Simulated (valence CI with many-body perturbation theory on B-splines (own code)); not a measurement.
The numbers below are computed, except where a source is named.
# Lr XXXIX: magnetic and hyperfine properties of the levels

Level of theory: configuration interaction combined with many-body perturbation theory (CI+MBPT): five valence electrons over a frozen Dirac-Fock core [Kr] 4d10 4f14, a basis of 9 s, 9 p, 8 d, 6 f, 3 g, 1 h functions for each j, with the one-electron correlation potential Σ1 (screened to all orders), the two-electron term Σ2, the three-electron term Σ3, Breit, model QED; selected single and double excitations, second order for the rest (own B-spline code, finite nucleus).

The last digits are not significant, and no measured levels were compared; by estimate large intervals hold to a few tenths of a per cent, small ones and those within an open d or f shell to about a per cent. The list stops below the first excitations out of the core.

A/g_I is the dipole constant over the nuclear g factor μ/I (μ in nuclear magnetons, uniformly magnetised nucleus), B/Q the quadrupole constant per barn. Both hold the static response of the core; the bare values leave it out. Large factors of s and p1/2 electrons are usually good to 5 to 10 %; those of open d and f shells near neutrality can be off by tens of per cent, and small factors of p3/2, d and f electrons come from cancelling terms and can be off by a factor of two or in sign, in half-filled shells by more. B is blank for J = 1/2, where it vanishes, and for nearly pure S terms. Energies count from the lowest level.

Levels are named by their leading jj configuration (3d3/2^4 stands for four electrons in 3d with j = 3/2), which in mixed levels can hold well under half, so a name can repeat and another be missing.

```json
{"Level": "(5s^2 5p1/2^2 5p3/2) J=3/2", "E (cm⁻¹)": "0", "g": "1.345", "A/g_I (MHz)": "51900", "A/g_I bare": "47600", "B/Q (MHz/b)": "121000", "B/Q bare": "115000"}
{"Level": "(5s^2 5p1/2^2 5d3/2) J=3/2", "E (cm⁻¹)": "1126900", "g": "0.789", "A/g_I (MHz)": "26800", "A/g_I bare": "25500", "B/Q (MHz/b)": "21800", "B/Q bare": "19700"}
{"Level": "(5s^2 5p1/2 5p3/2^2) J=3/2", "E (cm⁻¹)": "1173700", "g": "1.463", "A/g_I (MHz)": "-162000", "A/g_I bare": "-159000", "B/Q (MHz/b)": "9640", "B/Q bare": "9250"}
{"Level": "(5s^2 5p1/2 5p3/2^2) J=5/2", "E (cm⁻¹)": "1205500", "g": "1.196", "A/g_I (MHz)": "268000", "A/g_I bare": "257000", "B/Q (MHz/b)": "183", "B/Q bare": "215"}
{"Level": "(5s^2 5p1/2 5p3/2^2) J=1/2", "E (cm⁻¹)": "1247900", "g": "0.660", "A/g_I (MHz)": "1130000", "A/g_I bare": "1090000", "B/Q (MHz/b)": "", "B/Q bare": ""}
{"Level": "(5s^2 5p1/2^2 5d5/2) J=5/2", "E (cm⁻¹)": "1381500", "g": "1.203", "A/g_I (MHz)": "11700", "A/g_I bare": "11100", "B/Q (MHz/b)": "13300", "B/Q bare": "11100"}
{"Level": "(5s 5p1/2^2 5p3/2^2) J=5/2", "E (cm⁻¹)": "1912300", "g": "1.470", "A/g_I (MHz)": "632000", "A/g_I bare": "607000", "B/Q (MHz/b)": "27000", "B/Q bare": "25900"}
{"Level": "(5s 5p1/2^2 5p3/2^2) J=1/2", "E (cm⁻¹)": "2003500", "g": "2.049", "A/g_I (MHz)": "2930000", "A/g_I bare": "2820000", "B/Q (MHz/b)": "", "B/Q bare": ""}
{"Level": "(5s 5p1/2^2 5p3/2^2) J=3/2", "E (cm⁻¹)": "2011100", "g": "1.185", "A/g_I (MHz)": "-513000", "A/g_I bare": "-497000", "B/Q (MHz/b)": "-19300", "B/Q bare": "-18600"}
```

The calculation behind this took 2.3 min of wall time on one thread of Arm Neoverse V2. The host was shared with other jobs, which can slow a run.
